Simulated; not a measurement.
Reactions of AlBrH4O2Si (`[OH][Al]([Br])[O][SiH3]`).

Gas-phase electronic energies from the program, PBE0-D4/def2-TZVP geometries. CBS: MP2 limit from def2 TZ/QZ plus the TZ coupled-cluster correction, frozen cores. This one scheme is used for every species. Double bonds are as drawn, so ΔE can hold a change between cis and trans. DFT in def2-TZVPP. Elements past krypton have def2 core potentials. For Br, Ga, In outer-core shells are correlated without core-valence functions, which leaves a few kJ/mol of doubt a bond. Scalar relativity is left out up to krypton. Each species was taken in one conformer, which may not be the lowest.

```
                                                                                                     reaction  CCSD/CBS(def2) (eV)  r2SCAN-D4 (eV)
                                `[OH][Al]([Br])[O][SiH3]` + `COC(N)O` → `NC(O)O[SiH3]` + `C[O][Al]([OH])[Br]`                 0.41            0.37
                             `[OH][Al]([Br])[O][SiH3]` + `S[SiH2]S` → `[SiH3]S[SiH2]S` + `[OH][Al]([OH])[Br]`                 0.50            0.40
                               `[OH][Al]([Br])[O][SiH3]` + `C=C(F)S` → `C=C(F)S[SiH3]` + `[OH][Al]([OH])[Br]`                 0.54            0.45
`[OH][Al]([Br])[O][SiH3]` + `[SiH3][O][InH][O][SiH3]` → `[OH][Al]([O][SiH3])[O][SiH3]` + `[SiH3][O][InH][Br]`                -0.89           -0.89
          `[OH][Al]([Br])[O][SiH3]` + `[SH][Ga]([SH])[SH]` → `[OH][Al]([SH])[O][SiH3]` + `[SH][Ga]([SH])[Br]`                 0.08            0.05
                                `[OH][Al]([Br])[O][SiH3]` + `C/C=C/O` → `O/C=C/[SiH3]` + `C[O][Al]([OH])[Br]`                 1.70            1.59
                                `[OH][Al]([Br])[O][SiH3]` + `OC(O)Br` → `[OH][Al]([Br])[Br]` + `OC(O)O[SiH3]`                -0.22           -0.21
                                          `[OH][Al]([Br])[O][SiH3]` + CH₄ → `[CH3][Al]([OH])[Br]` + `O[SiH3]`                 1.61            1.57
                          `[OH][Al]([Br])[O][SiH3]` + `NCS[SiH3]` → `[NH2][Al]([OH])[Br]` + `[SiH3]OCS[SiH3]`                 0.82            0.76
                                 `[OH][Al]([Br])[O][SiH3]` + `[InH3]` → `[SiH3][InH2]` + `[OH][Al]([OH])[Br]`                 0.80            0.74
```

(1) Give the CCSD(T)/CBS values in the same order. (Estimate.)

Largest T1 diagnostic: 0.015, for `[SiH3][O][InH][O][SiH3]`.

Answers

(1) Computed: 0.40, 0.45, 0.49, -0.84, 0.08, 1.67, -0.20, 1.59, 0.80, 0.77 eV.

Wall-clock times of runs on species here (4 to 13 atoms): PBE0-D4/def2-TZVPP single point (28 runs), 0.25 to 9 s each on 2 to 8 threads; r2SCAN-D4/def2-TZVPP single point (28 runs), 0.6 to 12 s each on 2 to 8 threads; PBE0-D4/def2-TZVP relaxation (28 runs), 0.85 s to 2 min each on 2 to 8 threads, plus one NVIDIA H100 GPU for 2 of the runs; CCSD(T)/def2-TZVPP single point (28 runs), 0.55 s to 5.1 min each on 2 to 8 threads, plus one NVIDIA H100 GPU for 2 of the runs; PBE0-D4/def2-TZVP vibrational analysis (22 runs), 1.7 s to 8 min each on 2 to 8 threads, plus one NVIDIA H100 GPU for one of the runs. They ran on various AMD EPYC, Arm Neoverse and Intel Xeon processors (where recorded). Some hosts and some GPUs were shared with other jobs. The program was a development build.
